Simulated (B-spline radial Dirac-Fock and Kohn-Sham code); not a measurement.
# Ionisation of each subshell: Mo⁶⁺

System: the Mo⁶⁺ ion in the configuration [Ar] 3d10 4s2 4p6, inside a Watson sphere of charge -6 and radius 2 Å (a model of the Madelung potential; inside it an electron's potential energy is raised by 43.2 eV); nuclear rms radius 4.4091 fm (A = 98).

Model: Dirac-Fock energy differences between relaxed states, corrected for Breit and QED terms. Program: a radial atomic solver. Correlation and solid-state effects are left out. Energies are counted from the vacuum level.

All terms are in eV, carry their sign (relaxation lowers the binding energy) and add up to the binding energy; ⟨r⟩ is the mean radius of the orbital in the initial state.

```
  subshell  −ε (Koopmans)  relaxation   Gaunt  retardation     QED  binding energy  ⟨r⟩ (bohr)
    K (1s)        20164.8      -53.38  -39.25         2.93  -18.08         20057.0       0.035
   L1 (2s)         2961.3      -25.10   -3.21         0.15   -2.10          2931.0       0.153
L2 (2p1/2)         2718.2      -28.00   -5.88         0.64    0.21          2685.2       0.131
L3 (2p3/2)         2611.0      -27.25   -4.19         0.73   -0.01          2580.2       0.135
   M1 (3s)          572.2       -6.85   -0.38         0.01   -0.38           564.6       0.425
M2 (3p1/2)          478.3       -7.08   -0.78         0.08    0.04           470.5       0.421
M3 (3p3/2)          459.9       -6.81   -0.49         0.10    0.00           452.7       0.431
M4 (3d3/2)          294.6       -7.76   -0.14         0.00    0.04           286.7       0.411
M5 (3d5/2)          291.1       -7.65   -0.02         0.00    0.03           283.5       0.415
   N1 (4s)          116.8       -0.77   -0.06         0.00   -0.07           115.9       1.070
N2 (4p1/2)          84.99       -0.74   -0.11         0.01    0.01           84.16       1.145
N3 (4p3/2)          82.00       -0.70   -0.06         0.02    0.00           81.26       1.166
```

For the deepest level, K (1s), the Breit terms make up -0.181 % of the binding energy, QED -0.090 % and orbital relaxation -0.266 %.

Spin-orbit splittings: 2p 104.9 eV, 3p 17.82 eV, 3d 3.21 eV, 4p 2.90 eV.

Values without a named source are computed, but for edge energies of neutral atoms, which are taken from tables.
